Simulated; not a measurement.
A made-up structure of CH4B2O, singlet:

```json
{"atom": "B1", "x (Å)": "0.5751", "y (Å)": "0.6607", "z (Å)": "-0.5231"}
{"atom": "C2", "x (Å)": "-0.3577", "y (Å)": "1.5053", "z (Å)": "0.0778"}
{"atom": "O3", "x (Å)": "0.7090", "y (Å)": "-0.7086", "z (Å)": "-0.4467"}
{"atom": "B4", "x (Å)": "-0.1486", "y (Å)": "-1.4294", "z (Å)": "0.2979"}
{"atom": "H5", "x (Å)": "-1.0110", "y (Å)": "2.2365", "z (Å)": "0.4806"}
{"atom": "H6", "x (Å)": "1.3713", "y (Å)": "1.1501", "z (Å)": "-1.1932"}
{"atom": "H7", "x (Å)": "0.0051", "y (Å)": "-2.6121", "z (Å)": "0.3355"}
{"atom": "H8", "x (Å)": "-1.0313", "y (Å)": "-0.8553", "z (Å)": "0.8930"}
```

It is relaxed with PBE-D4/def2-SVP and then PBE0-D4/def2-TZVP. Atoms count as bonded within 1.22 times the sum of their covalent radii (H–H: 0.88 Å). The end point is not checked to be a true minimum.

Task: Does its bonding change? (Judge from chemistry; the calculation decides.)

Result: Computed: Yes. Formed: C2–H6; broken: B1–H6.

Where it ends: The first stage lowers the energy by 2.82 eV in 20 steps. It ends as CH₄B₂O ([BH2][O][B][CH2]):
| atom | x (Å) | y (Å) | z (Å) |
| --- | --- | --- | --- |
| B1 | 0.1031 | 0.5976 | -0.1542 |
| C2 | 0.2993 | 1.9318 | -0.4724 |
| O3 | -0.0793 | -0.6446 | 0.1419 |
| B4 | -0.2709 | -1.9419 | 0.4521 |
| H5 | -0.3562 | 2.7100 | -0.1011 |
| H6 | 1.1165 | 2.2539 | -1.1060 |
| H7 | 0.4940 | -2.7422 | 0.0049 |
| H8 | -1.1947 | -2.2174 | 1.1566 |

Labels in which every atom is bracketed show which atoms are joined, not bond orders.

For scale, one of the runs: PBE0-D4/def2-TZVP relaxation, 148 basis functions, launched by `dft run in.yaml --threads 2 --pin off --events-out ev --progress --plain --max-ram 4352MiB`. Hardware: 2 CPU threads of an Intel Xeon Platinum 8375C, shared host. Wall time about 12 s.
